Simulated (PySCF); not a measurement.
Ge(F)(Cl)2(NH2) (Cl₂FGeH₂N), SMILES [NH2][Ge]([F])([Cl])[Cl]. Atoms are numbered in the order given.

```xyz
7

N      1.9418    -0.3069     0.3588
Ge     0.1574    -0.0946     0.2056
F     -0.5948    -0.5542     1.6935
Cl    -0.2656     1.9748    -0.1495
Cl    -0.7959    -1.3245    -1.2832
H      2.2849    -1.2536     0.2072
H      2.4851     0.3612    -0.1844
```

Geometry optimised at B3LYP-D3(BJ)/def2-SVP. This is a generated structure with no PubChem entry under its InChIKey; it may be hypothetical. Other conformers were not sampled.

Computed with PySCF with B3LYP/def2-TZVP.

Atomic charges (e):

```csv
atom,IAO,Mulliken,meta-Löwdin
N1,-0.80,-0.56,-0.68
Ge2,1.31,0.95,1.22
F3,-0.51,-0.35,-0.49
Cl4,-0.28,-0.26,-0.27
Cl5,-0.29,-0.27,-0.28
H6,0.28,0.24,0.25
H7,0.28,0.25,0.25
```
